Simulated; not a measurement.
Problem. The lawrencium ion Lr10+ is in [Hg] 5f8 6p5. Calculated with a radial shooting solver on a logarithmic mesh with Libxc functionals: scalar-relativistic Kohn-Sham, LDA (Slater exchange, Perdew-Wang correlation), spin-polarised, spherical densities, finite nucleus; Fermi nuclear charge, rms radius of each element as measured or else 0.836 A^(1/3) + 0.57 fm. Open shells are filled with parallel spins first. One electron is removed from 6s, 5f, 5d, 6p in turn, with full relaxation. Which removal costs least, and what does each cost?

Solution. 6p 182.15 eV; 5f 188.27 eV; 6s 235.34 eV; 5d 343.99 eV. The 6p electron leaves first.

Timing: 5 timed runs behind this needed 0.34 s of wall time each, on one thread (processor not recorded).
